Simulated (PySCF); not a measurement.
A PySCF script (with the pyscf-properties extension) for the NMR shieldings of Ti(C5H4Me)(SMe)3 (C[S][Ti+]1234([S]C)([S]C)<-[cH]5[cH]->1[cH]->2[c-]->3(C)[cH]->45, C$_{9}$H$_{16}$S$_{3}$Ti), on a PBE0-D3(BJ)/def2-SVP geometry:

```python
import basis_set_exchange as bse
import numpy as np
from pyscf import gto, dft
from pyscf.prop import nmr

atoms = """
Ti    0.186678    0.046293   -0.218030
C     0.515481    0.758211    1.985211
C     1.055347    2.120222    2.268654
C    -0.855527    0.423012    1.808321
C    -0.948065   -0.964401    1.541917
C     0.364010   -1.496850    1.546611
C     1.261100   -0.439884    1.826793
H     2.097625    2.209964    1.934805
H     1.018132    2.332029    3.349839
H     0.465575    2.888457    1.748963
H    -1.684632    1.127757    1.853312
H    -1.864696   -1.513863    1.330092
H     0.639400   -2.531155    1.349445
H     2.346049   -0.519769    1.876544
S     2.299478    0.652646   -0.797439
C     2.176391    0.784702   -2.612030
H     1.772186   -0.145123   -3.035876
H     3.187058    0.964846   -3.004912
H     1.516372    1.619610   -2.886896
S    -0.875787    1.821497   -1.175509
C    -2.643178    1.388588   -1.210132
H    -2.780643    0.413765   -1.700274
H    -3.175827    2.167186   -1.774012
H    -3.061316    1.345262   -0.193496
S    -0.571131   -1.515280   -1.707836
C    -0.626698   -3.224183   -1.100866
H     0.386927   -3.604715   -0.913704
H    -1.095710   -3.844611   -1.877282
H    -1.224141   -3.306393   -0.181685
"""
names = {"Ti": "pcSseg-2", "C": "pcSseg-1", "H": "pcSseg-1", "S": "pcSseg-1"}
basis = {el: gto.basis.parse(bse.get_basis(n, elements=[el], fmt="nwchem")) for el, n in names.items()}
mol = gto.M(atom=atoms, basis=basis, charge=0, verbose=0)
mf = dft.RKS(mol, xc="PBE0")
mf.grids.level = 2
mf.grids.alignment = dft.numint.BLKSIZE   # the property module wants whole blocks of grid points
mf.conv_tol = 1e-9
mf.kernel()

calc = nmr.RKS(mf)   # GIAO
C = mf.mo_coeff
Co = C[:, mf.mo_occ > 0]
resp = mf.gen_response(singlet=True, hermi=2)
def vind(x):   # induced exchange potential for any number of trial vectors
    d = np.einsum("pi,xij,qj->xpq", C, 2 * x.reshape(-1, C.shape[1], Co.shape[1]), Co, optimize=True)
    return np.einsum("xpq,pi,qj->xij", resp(d - d.transpose(0, 2, 1)), C, Co, optimize=True).ravel()
mo1, _ = nmr.rhf.solve_mo1(calc, with_cphf=vind)
sigma = calc.kernel(mo1)
for i, s in enumerate(sigma):   # ppm
    print("%2d %-2s %9.2f" % (i, mol.atom_pure_symbol(i), np.trace(s) / 3))
```

**Question.** Give the expected output.

**Answer.** 
```
 0 Ti  -1031.45
 1 C      45.03
 2 C     164.09
 3 C      70.76
 4 C      63.97
 5 C      68.36
 6 C      64.18
 7 H      28.77
 8 H      29.06
 9 H      29.21
10 H      25.49
11 H      24.94
12 H      25.62
13 H      24.77
14 S     -93.30
15 C     146.95
16 H      27.40
17 H      28.37
18 H      27.18
19 S      83.52
20 C     153.40
21 H      28.66
22 H      28.91
23 H      28.82
24 S      56.83
25 C     156.67
26 H      28.77
27 H      28.96
28 H      28.55
```

These numbers come from an equivalent density-fitted implementation of the same equations, which agrees with the script to about 0.01 ppm for H and up to a few tenths of a ppm for heavy atoms, so last digits may differ.

**Question.** Turn these shieldings into chemical shifts. Shifts are taken against calculated references (same method and geometry level): TiCl4 for ⁴⁹Ti (-940.31 ppm); ¹³C (184.41 ppm) and ¹H (31.27 ppm) against TMS; ³³S (495.66 ppm) vs CS2.

**Answer.** Averaging equivalent atoms: Ti 0: 91; C 1: 139.4; C 4/5: 118.2; C 3/6: 116.9; C 15/20/25: 32.1; C 2: 20.3; H 10/13: 6.14; H 11/12: 5.99; H 16/17/18/21/22/23/26/27/28: 2.86; H 7/8/9: 2.25; S 14/19/24: 480 ppm. 

Size and cost of the density-fitted run: 378 basis functions; peak memory 3.6 GiB.

Cost: the PBE0/pcSseg-1 Ti:pcSseg-2 NMR shielding run behind this (29 atoms in its input) took 90 s (wall time) on 2 threads of AMD EPYC 9R45. The host was shared with other jobs.
